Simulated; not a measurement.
Basis sets compared for cis-[FeBr2(NCMe)4]+ (C₈H₁₂Br₂FeN₄⁺). The state is a sextet with charge 1. Geometry PBE-D4/def2-SVP. The program on 2 threads of AMD EPYC 7R13 on a shared host and a share (18 GiB) of an NVIDIA H100 80GB HBM3; times are rough, and most runs start from earlier orbitals.

```
atom   x (Å)   y (Å)   z (Å)
 Br1  -0.005   1.794   2.696
 Br2  -2.936  -0.083   1.365
  C3  -1.175  -1.590  -1.794
  C4  -1.609  -2.453  -2.875
  C5   2.546   0.788  -0.105
  C6   3.943   1.090  -0.356
  C7   0.270  -2.271   2.618
  C8   0.544  -3.350   3.548
  C9  -1.514   2.997  -0.897
 C10  -2.020   4.214  -1.500
Fe11  -0.659   0.383   0.910
 N12  -0.851  -0.896  -0.913
 N13   1.424   0.560   0.119
 N14   0.035  -1.392   1.889
 N15  -1.121   2.024  -0.389
 H16  -2.687  -2.688  -2.758
 H17  -1.034  -3.400  -2.865
 H18  -1.456  -1.954  -3.852
 H19   4.348   1.707   0.472
 H20   4.050   1.652  -1.305
 H21   4.532   0.155  -0.427
 H22  -0.393  -3.898   3.773
 H23   0.951  -2.936   4.492
 H24   1.281  -4.056   3.117
 H25  -1.745   5.086  -0.872
 H26  -3.125   4.165  -1.577
 H27  -1.594   4.352  -2.514
```

Single mean-field runs in def2-TZVP are fitted with def2-universal-jkfit.

```
           level  functions  energy (Eh)  HOMO (eV)  LUMO (eV)  wall time
 PBE-D4/def2-SVP        323   -6940.1924      -8.27      -7.43       10 s
PBE0-D4/def2-SVP        323   -6940.3985      -9.44      -6.32      9.5 s
```

Q: Estimate the rows for PBE-D4/def2-TZVP (with forces), PBE0-D4/def2-TZVP.

A: 
```csv
level,functions,energy (Eh),HOMO (eV),LUMO (eV),wall time
PBE-D4/def2-TZVP (with forces),585,-6941.5737,-8.40,-7.57,11 s
PBE0-D4/def2-TZVP,585,-6941.7713,-9.58,-6.36,10 s
```
